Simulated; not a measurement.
Q: Cn, 112 electrons, occupied as [Rn] 5f13 6d10 7s2 7p1 (a chosen configuration; the ground configuration is not known). Calculated with a radial shooting solver on a logarithmic mesh with Libxc functionals: scalar-relativistic Kohn-Sham, r2SCAN, spin-polarised, spherical densities, finite nucleus; open shells are filled with parallel spins first (spin-orbit coupling, left out, can overturn this in heavy ions); meta-GGA in the generalised Kohn-Sham scheme; Fermi nuclear charge, rms radius 6.07 fm (estimated from 0.836 A^(1/3) + 0.57 fm). Some entries of the table are withheld. Estimate them.

orbital  occ.  eigenvalue (hartree)  <r^2> (bohr^2)
1s up       1             -7068.769       0.0001406
1s down     1             -7068.769       0.0001406
2s up       1             -1440.877        0.002043
2s down     1             -1440.877        0.002043
2p up       3             -1082.632        0.002131
2p down     3             -1082.631        0.002131
3s up       1             -387.0673         0.01330
3s down     1             -387.0530         0.01330
3p up       3             -291.3030         0.01600
3p down     3             -291.2866         0.01600
3d up       5             -232.9784         0.01370
3d down     5             -232.9654         0.01370
4s up       1             -111.0564         0.05942
4s down     1             -111.0494         0.05943
4p up       3             -80.01623         0.07523
4p down     3             -80.01278         0.07523
4d up       5             -57.73308         0.08129
4d down     5             -57.72803         0.08129
4f up       7             -37.08120         0.07360
4f down     7             -37.06916         0.07359
5s up       1             -29.03752          0.2307
5s down     1             -29.00389          0.2305
5p up       3             -18.77947          0.3083
5p down     3             -18.73535          0.3081
5d up       5             -10.63664          0.3940
5d down     5             -10.58936          0.3940
6s up       1              -5.39713          0.9484
6s down     1              -5.36725          0.9517
5f up       7              -3.14232          0.5692
5f down     6              -3.09822          0.5711
6p up       3              -2.57392           1.484
6p down     3              -2.55907           1.490
6d up       5                   (1)           3.150
6d down     5                   (2)           3.102
7s up       1              -0.46965             (3)
7s down     1              -0.45152             (4)
7p up       1              -0.08688           19.07

A: 
(1) 6d up eigenvalue (hartree): -0.48959
(2) 6d down eigenvalue (hartree): -0.48117
(3) 7s up <r^2> (bohr^2): 6.234
(4) 7s down <r^2> (bohr^2): 5.989

Cost: the calculation behind this took 0.34 s (wall time) on one thread (processor not recorded).
